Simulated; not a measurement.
Input file for Al2(mu-F)2(Cl)4 (Al2Cl4F2), SMILES [F][Al]([Cl])[Cl].[F][Al]([Cl])[Cl] (of the two monomers; the molecule is their bridged dimer), neutral, multiplicity 1, PBE-D3(BJ)/def2-SVP.

Input:
```yaml
crystal:
  periodic: [false, false, false]
  atoms:
    - {symbol: Al, position_ang: [-0.00000000, 0.00000000, 1.40504190]}
    - {symbol: Al, position_ang: [0.00000000, -0.00000000, -1.40504190]}
    - {symbol: F, position_ang: [1.17231308, 0.00000000, 0.00000000]}
    - {symbol: Cl, position_ang: [0.00000000, 1.84463828, 2.36691828]}
    - {symbol: Cl, position_ang: [0.00000000, -1.84463826, 2.36691830]}
    - {symbol: F, position_ang: [-1.17231308, -0.00000000, -0.00000000]}
    - {symbol: Cl, position_ang: [-0.00000000, 1.84463826, -2.36691830]}
    - {symbol: Cl, position_ang: [-0.00000000, -1.84463828, -2.36691828]}
basis:
  gaussian:
    orbitals: def2-SVP
hamiltonian:
  xc: pbe
  dispersion: d3bj
relax: {f_tol: 0.002, max_steps: 200}
```

Log of the run:

```
WARN dft: RAYON_NUM_THREADS=2 ignored (pool sized by the plan → 2); use --threads N
Functional definition: PBE
integrals: 0.11 GiB planned
1462 factors; their error is unknown
mean field: 0.46 GiB planned
mean field evaluation 1: about -68671.2075 eV, gradient 4.4e1 eV
mean field evaluation 2: about -68665.7451 eV, gradient 7.5e1 eV
mean field evaluation 4: about -68674.5515 eV, gradient 1.6e0 eV
mean field evaluation 8: about -68674.4558 eV, gradient 9.7e-3 eV
mean field -68674.45580045 eV, -2523.7397014486 hartree, gradient 9.7e-6 eV, S^2 0.000000; 0 other end points of the search recorded, 0 dependent functions left out
the calculation of the forces begins
reference -68674.45584459 eV, -2523.7397030707 hartree; 56, 56 occupied and 80, 80 virtual orbitals, 1462 factors
relax step   1: F+E_penalty+E_count = -68674.75764710 eV  Δ(F+E_penalty+E_count) = +0.000e0 eV  max|allowed force component| = 3.863e-1 eV/Å  Δτ_max = 0.0000 Å  (27 SCF iters, accepted)
these checks for a lower state are left out or cut short: starts, cluster_reference, orbital_swaps, neighbouring_geometries, increment
integrals: 0.11 GiB planned
1462 factors; their error is unknown
mean field: 0.46 GiB planned
mean field evaluation 16: about -68674.5642 eV, gradient 1.1e0 eV
mean field -68674.46451208 eV, -2523.7400215951 hartree, gradient 7.9e-5 eV, S^2 0.000000; 0 other end points of the search recorded, 0 dependent functions left out
the calculation of the forces begins
reference -68674.46455632 eV, -2523.7400232207 hartree; 56, 56 occupied and 80, 80 virtual orbitals, 1462 factors
relax step   2: F+E_penalty+E_count = -68674.76524872 eV  Δ(F+E_penalty+E_count) = -7.602e-3 eV  max|allowed force component| = 2.011e-1 eV/Å  Δτ_max = 0.0118 Å  (27 SCF iters, accepted)
these checks for a lower state are left out or cut short: starts, cluster_reference, orbital_swaps, neighbouring_geometries, increment
integrals: 0.11 GiB planned
1462 factors; their error is unknown
mean field: 0.46 GiB planned
mean field -68674.46764701 eV, -2523.7401368016 hartree, gradient 8.0e-5 eV, S^2 0.000000; 0 other end points of the search recorded, 0 dependent functions left out
the calculation of the forces begins
reference -68674.46769133 eV, -2523.7401384304 hartree; 56, 56 occupied and 80, 80 virtual orbitals, 1462 factors
relax step   3: F+E_penalty+E_count = -68674.76744633 eV  Δ(F+E_penalty+E_count) = -2.198e-3 eV  max|allowed force component| = 4.009e-2 eV/Å  Δτ_max = 0.0061 Å  (28 SCF iters, accepted)
these checks for a lower state are left out or cut short: starts, cluster_reference, orbital_swaps, neighbouring_geometries, increment
integrals: 0.11 GiB planned
1462 factors; their error is unknown
mean field: 0.46 GiB planned
mean field evaluation 32: about -68674.4678 eV, gradient 6.4e-5 eV
mean field -68674.46776256 eV, -2523.7401410480 hartree, gradient 6.4e-5 eV, S^2 0.000000; 0 other end points of the search recorded, 0 dependent functions left out
the calculation of the forces begins
reference -68674.46780689 eV, -2523.7401426771 hartree; 56, 56 occupied and 80, 80 virtual orbitals, 1462 factors
relax step   4: F+E_penalty+E_count = -68674.76750672 eV  Δ(F+E_penalty+E_count) = -6.039e-5 eV  max|allowed force component| = 1.072e-3 eV/Å  Δτ_max = 0.0011 Å  (20 SCF iters, accepted)
integrals: 0.11 GiB planned
1462 factors; their error is unknown
mean field: 0.46 GiB planned
mean field -68674.46776256 eV, -2523.7401410480 hartree, gradient 6.4e-5 eV, S^2 0.000000; 1 other end points of the search recorded, 0 dependent functions left out
the calculation of the forces begins
reference -68674.46780689 eV, -2523.7401426771 hartree; 56, 56 occupied and 80, 80 virtual orbitals, 1462 factors
Total energy: -68674.76755105 eV, -2523.7511580719 hartree
Atom 0 at     0.000000     0.000000     1.409416 Å, force     0.000000    -0.000000     0.001072 eV/Å
Atom 1 at     0.000000    -0.000000    -1.409416 Å, force    -0.000000    -0.000000    -0.001072 eV/Å
Atom 2 at     1.188989    -0.000000    -0.000000 Å, force     0.000412     0.000000     0.000000 eV/Å
Atom 3 at    -0.000000     1.849047     2.379500 Å, force     0.000000    -0.000009    -0.000594 eV/Å
Atom 4 at    -0.000000    -1.849047     2.379500 Å, force    -0.000000     0.000009    -0.000594 eV/Å
Atom 5 at    -1.188989     0.000000     0.000000 Å, force    -0.000412    -0.000000    -0.000000 eV/Å
Atom 6 at    -0.000000     1.849047    -2.379500 Å, force    -0.000000    -0.000009     0.000594 eV/Å
Atom 7 at    -0.000000    -1.849047    -2.379500 Å, force    -0.000000     0.000009     0.000594 eV/Å
Dipole moment:     0.000000    -0.000000    -0.000000 e Å
```

The calculation finished and met its thresholds.
